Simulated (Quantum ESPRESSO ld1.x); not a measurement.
All-electron atom: No52+ in [Kr] 4d10 4f3 6d1 (not the ground configuration). Method: scalar-relativistic Kohn-Sham, LDA (Slater exchange, Perdew-Zunger correlation), spin-unpolarised, spherical densities, point nucleus; computed with ld1.x of Quantum ESPRESSO 7.5.

Radial electron density D(r) = 4 pi r^2 rho(r):

r (bohr)   D(r) (e/bohr)
0.0006458          23.84
0.0007399          28.02
0.000841           32.53
0.0009635          38.00
0.001104           44.23
0.001265           51.25
0.001449           59.08
0.00166            67.73
0.001902           77.15
0.002161           86.61
0.002476           97.13
0.002837           107.9
0.00325            118.6
0.003724           128.7
0.004266           137.7
0.004888           145.1
0.005555           150.1
0.006365           152.9
0.007292           152.8
0.008354           150.0
0.009571           145.1
0.01097            139.2
0.01256            134.0
0.01428            131.6
0.01636            133.6
0.01874            141.3
0.02147            154.9
0.0246             172.5
0.02818            190.1
0.03229            203.0
0.0367             207.1
0.04205            201.1
0.04817            187.2
0.05519            172.3
0.06323            164.5
0.07244            168.8
0.083              182.4
0.09433            194.1
0.1081             193.0
0.1238             171.9
0.1419             138.0
0.1625             108.0
0.1862             95.93
0.2133             100.8
0.2424             107.8
0.2778             102.7
0.3182             80.94
0.3646             51.58
0.4177             26.22
0.4786             10.28
0.5483             2.799
0.6231            0.8045
0.7139             1.323
0.8179             2.085
0.9371             1.803
1.074             0.9212
1.23              0.2835
1.409            0.05158
1.602           0.006192
1.835          0.0003561

D(r) has 5 maxima, at r = 0.00679, 0.0364, 0.101, 0.250, 0.845 bohr, and minima at 0.0145, 0.0648, 0.189, 0.638 bohr, inside which lie 1.80, 10.80, 29.61, 49.20 electrons.

Cost: the run behind this took 1.5 s of wall time on one thread (processor not recorded).
